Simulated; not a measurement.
All-electron atom: Sn4+ in [Ar] 3d10 4s1 4p6 4d10 5p1 (not the ground configuration). Method: scalar-relativistic Kohn-Sham, r2SCAN, spin-polarised, spherical densities, finite nucleus; open shells are filled with parallel spins first (spin-orbit coupling, left out, can overturn this in heavy ions); meta-GGA in the generalised Kohn-Sham scheme; Fermi nuclear charge, rms radius 4.6519 fm; computed with a radial shooting solver on a logarithmic mesh with Libxc functionals.

Unscreened Slater integrals over Kohn-Sham orbitals (cm^-1). They are taken over the spin-up orbitals.

F0(5p,5p): 86986
F2(5p,5p): 47793
F0(5p,4d): 107000
F2(5p,4d): 32342
G1(5p,4d): 10858
G3(5p,4d): 10050
F0(5p,4p): 109170
F2(5p,4p): 27560
G0(5p,4p): 5549.5
G2(5p,4p): 7201.7
F0(5p,4s): 110000
G1(5p,4s): 7562.3
F0(4d,4d): 191970
F2(4d,4d): 97426
F4(4d,4d): 64574
F0(4d,4p): 206940
F2(4d,4p): 105110
G1(4d,4p): 133530
G3(4d,4p): 82619
F0(4d,4s): 212850
G2(4d,4s): 101150
F0(4p,4p): 226090
F2(4p,4p): 119110
F0(4p,4s): 233870
G1(4p,4s): 159480
F0(4s,4s): 242650

Derived for the open shells (J is the average intra-shell exchange parameter used in DFT+U). 5p: J = F2/5 = 9559 cm^-1.

The calculation behind this took 0.22 s of wall time on one thread (processor not recorded).
